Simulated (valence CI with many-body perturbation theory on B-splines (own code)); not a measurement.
Results of a calculation; reference values are marked as such.
Sensitivity of CI+MBPT for Cm³³⁺

Method: relativistic CI+MBPT: three valence electrons over a frozen Dirac-Fock core [Kr] 4d10 4f14, radial functions for each j: 6 s, 6 p, 5 d, 3 f, 1 g, with the one-electron correlation potential Σ1 (screened to all orders), the two-electron term Σ2, the three-electron term Σ3, Breit, model QED; selected single and double excitations, second order for the rest, scaled by the run's own slope (own B-spline code, finite nucleus).

No measured spectrum was set against this ion. As an estimate, large intervals hold to a few tenths of a per cent, small ones and those within an open d or f shell to about a per cent. The list stops below the first excitations out of the core.

The reference run has the lowest level (5s^2 5p1/2) J=1/2 and an ionisation energy of 1180.65 eV. Its largest variational space holds 1889 state functions.

Levels are named by their leading jj configuration (3d3/2^4 stands for four electrons in 3d with j = 3/2), which in mixed levels can hold well under half, so a name can repeat and another be missing. Letters in brackets count levels of one name in rising energy.

Changed runs:
A. logarithmic knot step 0.27 → 0.4
B. size limit of the variational space 10000 → 3000; three-electron term on → off
C. factor on the speed of light 1 → 100; QED terms on → off
D. size limit of the variational space 10000 → 100; second order for the rest on → off (bad on purpose)

Excitation energies of the reference run in cm⁻¹, and shifts in cm⁻¹:

```
                     Level  Reference       A      B        C      D
        (5s 5p1/2^2) J=1/2     610122     -74   -9.0  -189423    +13
        (5s^2 5p3/2) J=3/2     769633    +2.9    -31  -769579   +226
(5s 5p1/2 5p3/2) J=3/2 [a]    1307000     -67   -136  -886286    +70
    (5s 5p1/2 5p3/2) J=5/2    1353400     -69    -88            +358
(5s 5p1/2 5p3/2) J=3/2 [b]    1413000     -73    -13  -909403   +610
    (5s 5p1/2 5p3/2) J=1/2    1419530     -72    -33            +167
    Ionisation energy (eV)    1180.65  -0.017  +0.03  -114.90  -0.06
```

A blank means that the level has no clear partner in that run.

Cost: 5 timed runs behind this needed 48 to 62 s of wall time each (median 60 s), on one thread of Arm Neoverse V2. The hosts were shared with other jobs.
